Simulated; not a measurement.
Computed with an electronic-structure code on PBE0-D4/def2-TZVP structures; ΔE is electronic, products minus reactants. CCSD(T)/CBS adds triple-zeta CCSD(T) − MP2 to the extrapolated MP2 energy (def2 sets, frozen cores). Functionals use def2-TZVPP. B3LYP here is the variant with VWN-RPA as its local correlation; programs differ in this. HSE06 is defined as in plane-wave codes. One conformer a species, not always the lowest.

`CC(C)(N)CN` + `[CH2]1[NH][AlH]1` → `C[N]1[CH2][AlH]1` + `CC(N)CN`  (substitution at a C–C bond)

| level | ΔE (kcal/mol) | difference from CCSD(T)/CBS |
| --- | --- | --- |
| LDA (SPW92) | 6.7 | -1.3 |
| PBE-D4 | 5.4 | -2.6 |
| revPBE-D4 | 5.7 | -2.3 |
| BLYP-D4 | 4.8 | -3.2 |
| r2SCAN-D4 | 6.7 | -1.3 |
| B97M-V | 7.0 | -1.0 |
| PBE0-D4 | 6.1 | -1.9 |
| B3LYP-D4 | 5.4 | -2.6 |
| r2SCANh-D4 | 6.9 | -1.1 |
| HSE06-D4 | 6.0 | -2.0 |
| BHLYP-D4 | 6.0 | -2.0 |
| ωB97X-V | 7.0 | -1.0 |
| B2PLYP | 5.6 | -2.4 |
| PBE-QIDH | 7.0 | -1.0 |
| PBE | 4.6 | -3.4 |
| revPBE | 3.6 | -4.4 |
| r2SCAN | 6.5 | -1.5 |
| PBE0 | 5.5 | -2.5 |
| B3LYP | 4.2 | -3.8 |
| r2SCANh | 6.6 | -1.4 |
| r2SCAN0 | 6.8 | -1.2 |
| HSE06 | 5.4 | -2.6 |
| BHLYP | 5.2 | -2.8 |
| CAM-B3LYP | 5.5 | -2.5 |
| LC-ωPBE | 6.7 | -1.3 |
| RPA@PBE/def2-TZVPP | 7.1 | -0.9 |
| HF/def2-SVP | 3.6 | -4.4 |
| MP2/def2-SVP | 7.2 | -0.8 |
| CCSD/def2-SVP | 6.3 | -1.7 |
| CCSD(T)/def2-SVP | 6.5 | -1.5 |
| HF/def2-TZVPP | 4.8 | -3.2 |
| MP2/def2-TZVPP | 8.0 | 0.0 |
| CCSD/def2-TZVPP | 7.2 | -0.8 |
| CCSD(T)/def2-TZVPP | 7.5 | -0.5 |
| HF/def2-QZVPP | 4.8 | -3.2 |
| MP2/def2-QZVPP | 8.3 | 0.3 |
| SCS-MP2/def2-QZVPP | 7.3 | -0.7 |
| HF/CBS(def2) | 4.8 | -3.2 |
| MP2/CBS(def2) | 8.5 | 0.5 |
| CCSD/CBS(def2) | 7.8 | -0.2 |
| CCSD(T)/CBS | 8.0 | 0 |

Largest T1 diagnostic among the species: 0.015.

From BLYP to BHLYP (50 % exact exchange), in def2-TZVPP and without D4, ΔE moves by +2.0 kcal/mol. In def2-TZVPP, CCSD(T) changes the Hartree–Fock value by +2.8 kcal/mol (the triples alone add +0.3 kcal/mol) and MP2 changes it by +3.2 kcal/mol.

CCSD(T)/CBS has its own doubt, a few kJ/mol and more with outer-core shells, so smaller differences from it don't rank the levels.

Wall-clock times of runs on species here (7 to 18 atoms): BLYP-D4/def2-TZVPP single point (4 runs), 1.2 to 20 s each on 2 to 4 threads, plus one NVIDIA H100 GPU for one of the runs; BHLYP-D4/def2-TZVPP single point (4 runs), 1.4 to 17 s each on 2 to 4 threads, plus one NVIDIA H100 GPU for one of the runs; wB97X-V/def2-TZVPP single point (4 runs), 4.2 to 21 s each on 2 to 4 threads, plus one NVIDIA H100 GPU for one of the runs; PBE0-D4/def2-TZVP vibrational analysis (3 runs), 42 s to 2.3 min each on 2 to 4 threads. They ran on various AMD EPYC, Arm Neoverse and Intel Xeon processors. The hosts and some GPUs were shared, so the times are rough. The program was a development build.
